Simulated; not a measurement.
Values are calculated unless marked as measured or tabulated.
Mean orbital radii <r> (bohr) of neutral seaborgium, [Rn] 5f14 6d4 7s2, at several levels of relativity; Dirac values are averaged over j with weights 2j + 1. Spin-unpolarised spherical Kohn-Sham, PBEsol, point nucleus unless stated (finite: rms radius 5.9666 fm), a radial shooting solver on a logarithmic mesh with Libxc functionals. A level marked "c x" has the speed of light scaled by that factor and shares open shells by 2j + 1; other Dirac levels either fill j = l - 1/2 first or share by 2j + 1.

| shell | non-rel. | scalar-rel. | Dirac, 2j+1 shares | Dirac, 2j+1 shares, finite nucleus | change of magnitude, last against first (%) |
|---|---|---|---|---|---|
| 4p | 0.3016 | 0.2797 | 0.2762 | 0.2762 | -8.42 |
| 4d | 0.2934 | 0.2887 | 0.2889 | 0.2889 | -1.55 |
| 4f | 0.2727 | 0.2763 | 0.2769 | 0.2768 | +1.51 |
| 5s | 0.6045 | 0.5045 | 0.5053 | 0.5066 | -16.20 |
| 5p | 0.6220 | 0.5794 | 0.5738 | 0.5738 | -7.74 |
| 5d | 0.6666 | 0.6617 | 0.6634 | 0.6632 | -0.51 |
| 6s | 1.332 | 1.077 | 1.081 | 1.084 | -18.63 |
| 5f | 0.8160 | 0.8631 | 0.8676 | 0.8673 | +6.28 |
| 6p | 1.477 | 1.371 | 1.359 | 1.359 | -8.00 |
| 6d | 2.158 | 2.360 | 2.373 | 2.370 | +9.83 |
| 7s | 3.807 | 2.976 | 2.981 | 2.993 | -21.38 |
| 7p (empty) | 5.126 | 5.090 | 5.003 | 4.993 | -2.58 |

Cost: 4 timed runs behind this took 0.22 to 0.35 s of wall time each, on one thread of Arm Neoverse N1. The hosts were shared, so the times are rough.
